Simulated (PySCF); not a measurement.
Estimate the missing entries of this data sheet.

C₄H₆F₂O₂.
SMILES with atom numbers: `[CH3:1][C@@:2]1([O:3][CH:4]([F:5])[F:6])[CH2:7][O:8]1` (hydrogens: H9, H10, H11 on C1; H12 on C4; H13, H14 on C7)

Conformer (atom-mapped SMILES and torsion angles): `[CH3:1][C@@:2]1([O:3][CH:4]([F:5])[F:6])[CH2:7][O:8]1`: C1–C2–O3–C4 -82°, C2–O3–C4–F5 -161°.

```csv
property,level,value
point group,PBE0-D3(BJ)/def2-SVP,C1
"rotational constants A, B, C",PBE0-D3(BJ)/def2-SVP,?
dipole moment,CAM-B3LYP/def2-SVPD,?
HOMO energy,CAM-B3LYP/def2-SVPD,-10.27 eV
LUMO energy,CAM-B3LYP/def2-SVPD,1.22 eV
lowest singlet excitation,TDDFT CAM-B3LYP/def2-SVPD,"8.34 eV (149 nm, f = 0.007)"
strongest line among the 6 lowest singlet transitions,TDDFT CAM-B3LYP/def2-SVPD,?
static isotropic polarisability,CAM-B3LYP/def2-SVPD,56.5 au
electronic spatial extent ⟨r²⟩ about the centre of nuclear charge,CAM-B3LYP/def2-SVPD,?
```

The electronic properties come from PySCF, for the isolated species, density fitting. One conformer (not necessarily the lowest) at the PBE0-D3(BJ)/def2-SVP geometry, without solvent, vibrations or thermal averaging.

(1) The strongest line among the 6 lowest singlet transitions?

(2) What are the rotational constants A, B, C?

(3) What is the electronic spatial extent ⟨r²⟩ about the centre of nuclear charge?

(4) The dipole moment?

Results:

(1) S4 at 9.02 eV (137 nm, f = 0.046).

(2) 3.791, 1.490, 1.227 GHz.

(3) 948 bohr².

(4) 2.83 D.

The principal polarisabilities are 48.6, 56.7 and 64.0 au; their mean is the isotropic value. The rotational constants make it an asymmetric top with κ = (2B − A − C)/(A − C) = -0.80, nearer the prolate limit (−1). The largest Löwdin shares of the HOMO are 0.59 on O8, 0.12 on C7, 0.08 on O3 and 0.06 on C2. In wavenumbers S1 is 67300 cm⁻¹ (1 eV = 8065.54 cm⁻¹). With B = h/(8π²I), that is 505.379 GHz u Å² over I, the principal moments of inertia are 133.3, 339.3 and 411.9 u Å² (most abundant isotopes).

Wall-clock times with 14 atoms in the input: TDDFT CAM-B3LYP/def2-SVPD, 49 s; PBE0-D3(BJ)/def2-SVP geometry optimisation, 77 s. They ran on one thread (processor not recorded). The times give a sense of scale, and aren't a controlled comparison.
